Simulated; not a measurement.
Input:

Input:
```yaml
crystal:
  periodic: [false, false, false]
  atoms:
    - {symbol: Zr, position_ang: [0.04042727, 0.34459877, 0.04193233]}
    - {symbol: O, position_ang: [0.89408185, -0.55656114, -0.89209804]}
    - {symbol: O, position_ang: [-1.12359088, -1.17123761, 0.70489332]}
basis:
  gaussian:
    orbitals: def2-TZVP
hamiltonian:
  xc: b3lyp
  dispersion: d3bj
total_charge: 1
magnetization: {spin_polarized: true, initial_magnetization: 1}
relax: {f_tol: 0.002, max_steps: 150}
```

Task: What final total energy does it print?

Result: -197.30078 Eh (B3LYP-D3(BJ)/def2-TZVP). The basis has 102 functions.

The spin state was set by rule; other spins were not relaxed.
